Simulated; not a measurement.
Correlation energies of `BN(C)CN` by basis set

```xyz
14

B    -0.104    0.877   -1.288
N    -0.312    0.225   -0.085
C    -1.519    0.391    0.695
C     0.620   -0.703    0.569
N     1.857   -0.965   -0.084
H    -0.962    1.607   -1.693
H     0.908    0.715   -1.904
H    -2.033   -0.568    0.830
H    -2.194    1.081    0.192
H    -1.290    0.785    1.692
H     0.091   -1.654    0.714
H     0.829   -0.309    1.572
H     1.712   -1.365   -1.002
H     2.396   -0.118   -0.207
```

The species carries charge 0 and has multiplicity 1. All single points use the PBE0-D4/def2-TZVP geometry. It is one conformer, not always the lowest. Frozen core, restricted reference. CBS rows extrapolate triple and quadruple zeta; past MP2 they add the triple-zeta difference.

```json
{"basis": "def2-TZVPP", "HF (Eh)": "-214.65706", "MP2 corr.": "-0.88451", "CCSD corr.": "-0.93125", "(T)": "?", "CCSD(T) total": "?"}
{"basis": "def2-QZVPP", "HF (Eh)": "-214.66757", "MP2 corr.": "?", "CCSD corr.": "–", "(T)": "–", "CCSD(T) total": "–"}
{"basis": "CBS(def2)", "HF (Eh)": "-214.66902", "MP2 corr.": "?", "CCSD corr.": "?", "(T)": "as TZ", "CCSD(T) total": "?"}
```

(1) Fill in the withheld values. (An estimate is asked.)

## Answers

(1) Computed: def2-TZVPP (T): -0.03689; def2-TZVPP CCSD(T) total: -215.62520; def2-QZVPP MP2 corr.: -0.94272; CBS(def2) MP2 corr.: -0.98584; CBS(def2) CCSD corr.: -1.03259; CBS(def2) CCSD(T) total: -215.73850.

Wall times of runs on this molecule (14 atoms): PBE0-D4/def2-TZVPP single point, 1.2 s; PBE0-D4/def2-TZVP relaxation, 10 s; MP2/def2-QZVPP single point, 11 s; CCSD(T)/def2-TZVPP single point, 77 s. They ran on 4 threads of AMD EPYC 9R45. The hosts were shared, and the program was a development build.
